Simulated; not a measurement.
Problem. Coulomb parameter of the 4f shell of the gadolinium ion Gd3+ in the model configuration [Xe] 4f5 6p2, as a second difference U = [E(n + 0.25) + E(n - 0.25) - 2 E(n)] / (0.25)^2 with all orbitals relaxed. "Bare": the charge of the atom changes with n. "Screened": the 6p shell takes up the change at fixed total charge, which measures U(4f,4f) + U(6p,6p) - 2 U(4f,6p). Calculated with a radial shooting solver on a logarithmic mesh with Libxc functionals: scalar-relativistic Kohn-Sham, r2SCAN, spin-unpolarised, spherical densities, finite nucleus; meta-GGA in the generalised Kohn-Sham scheme; Fermi nuclear charge, rms radius 5.1569 fm. Estimate both.

Solution. U(bare) = 21.317 eV, U(screened by 6p) = 10.842 eV, against the Slater integral F0(4f,4f) = 32.685 eV with frozen orbitals.

Cost: 5 timed runs behind this needed 0.09 to 0.1 s of wall time each (median 0.1 s), on one thread (processor not recorded).
